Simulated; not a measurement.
Results of a calculation; reference values are marked as such.
Species: the protactinium ion Pa2+. Configuration: [Rn] 5f2 6d1 (the NIST ground configuration). Level of theory: Dirac Kohn-Sham, LDA (Slater exchange, Perdew-Wang correlation), spin-unpolarised, spherical densities, finite nucleus; open shells fill j = l - 1/2 first; Fermi nuclear charge, rms radius 5.6995 fm (a radial shooting solver on a logarithmic mesh with Libxc functionals).

Spin-orbit splittings of the eigenvalues, e(l+1/2) - e(l-1/2), with zeta = 2 splitting/(2l+1) and mean radii in bohr:

| shell | occ. | splitting (eV) | zeta (eV) | <r> j=l-1/2 | <r> j=l+1/2 |
|---|---|---|---|---|---|
| 2p | 6 | 3621 | 2414 | 0.04662 | 0.05671 |
| 3p | 6 | 831.7 | 554.5 | 0.1407 | 0.1589 |
| 3d | 10 | 169.9 | 67.97 | 0.1370 | 0.1424 |
| 4p | 6 | 215.9 | 143.9 | 0.3244 | 0.3608 |
| 4d | 10 | 39.84 | 15.94 | 0.3580 | 0.3690 |
| 4f | 14 | 10.27 | 2.935 | 0.3597 | 0.3652 |
| 5p | 6 | 50.55 | 33.70 | 0.7112 | 0.7911 |
| 5d | 10 | 7.443 | 2.977 | 0.8918 | 0.9206 |
| 5f | 2 | 0.7203 | 0.2058 | 1.530 | 1.575 |
| 6p | 6 | 8.293 | 5.529 | 1.690 | 1.920 |
| 6d | 1 | 0.6410 | 0.2564 | 2.749 | 2.852 |
| 7p | 0 | 1.319 | 0.8795 | 4.172 | 4.623 |

Time and hardware: the calculation behind this took 0.23 s (wall time) on one thread (processor not recorded).
